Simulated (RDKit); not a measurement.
Input file for RDKit: UFF on H2OSSi (SMILES O[Si]S), a point of a torsion scan.

```python
from rdkit import Chem
from rdkit.Chem import AllChem, rdDetermineBonds

blocks = [
'''5

O    -1.12221188    0.29243356   -0.07826863
Si   -0.14593470   -0.88834325   -0.66083760
S     1.50991498   -0.52611175    0.71840792
H    -1.99299528    0.48649330   -0.41076644
H     0.75606452   -0.07838426    1.71142359
''',
]
mol = None
for b in blocks:
    f = Chem.MolFromXYZBlock(b)
    rdDetermineBonds.DetermineBonds(f, charge=0)
    mol = f if mol is None else Chem.CombineMols(mol, f)
Chem.SanitizeMol(mol)
print(Chem.MolToSmiles(Chem.RemoveHs(mol)))
ff = AllChem.UFFGetMoleculeForceField(mol, vdwThresh=100.0, ignoreInterfragInteractions=False)
e = ff.CalcEnergy()
print(f'UFF energy {e:.6f} kcal/mol')
```

Program output:

```
UFFTYPER: Warning: hybridization set to SP3 for atom 1
UFFTYPER: Unrecognized charge state for atom: 1
[H]/[S+]=[Si-]\O
UFF energy 124.611022 kcal/mol
```

The run finished, but RDKit read the geometry as a zwitterion with an S⁺=Si⁻ double bond, not as the silylene O[Si]S. UFF has no parameters for the silicon (atom 1) in this charge state, so the energy can't be trusted.

Cost: around 0.020 core-seconds (rough).
